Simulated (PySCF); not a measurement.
Gas-phase reaction: 2 H2Te + C4H8 (1-butene) = 2 Te(CH3)2

Computed with PySCF and rigid-rotor harmonic-oscillator thermochemistry at 1 bar. S°(298 K) at PBE0/def2-TZVP differs from the NASA 1993 table for C4H8 (1-butene) (-15 J/mol/K); whether the harmonic model or the table's entry is off was not settled. † marks an energy on the PBE0/def2-TZVP geometry and frequencies; other levels use their own. MP2 freezes the core. All species are closed-shell singlets. Te: scalar-relativistic def2 core potential, no spin-orbit coupling. MP2 isn't extrapolated to the basis-set limit; its ΔH°(298 K) is -45.7 kJ in def2-SVP and -110.3 kJ in def2-TZVPP. The harmonic model lacks anharmonicity and excited electronic states, which grow with temperature; levels with a mode under 35 cm⁻¹ are left out. Internal rotation in C4H8 (1-butene) is treated as a harmonic vibration of one conformer, which makes the entropy rough. Soft modes under 120 cm⁻¹ make the harmonic entropy rough for Te(CH3)2.

ΔH° and ΔS° at 298 K: MP2/def2-TZVPP† -110 kJ, -121 J/K; PBE/def2-SVP -59 kJ, -117 J/K; PBE0/def2-QZVP† -90 kJ, -121 J/K; PBE0/def2-SVP† -58 kJ, -121 J/K; r2SCAN/def2-TZVP† -89 kJ, -121 J/K; ωB97M-V/def2-TZVP† -82 kJ, -121 J/K.

With the heat capacities included, give log10 K (1 bar) at 1200, 1400, 1600, 1800, 2500 K from MP2/def2-TZVPP†, PBE/def2-SVP, PBE0/def2-QZVP†, PBE0/def2-SVP†, r2SCAN/def2-TZVP†, ωB97M-V/def2-TZVP†.


```tsv
T (K)	MP2/def2-TZVPP†	PBE/def2-SVP	PBE0/def2-QZVP†	PBE0/def2-SVP†	r2SCAN/def2-TZVP†	ωB97M-V/def2-TZVP†
1200	-1.2	-3.2	-2.1	-3.5	-2.1	-2.5
1400	-1.9	-3.5	-2.6	-3.8	-2.6	-2.9
1600	-2.3	-3.8	-3.0	-4.0	-3.0	-3.3
1800	-2.7	-3.9	-3.3	-4.2	-3.3	-3.5
2500	-3.5	-4.3	-3.9	-4.6	-3.9	-4.1
```
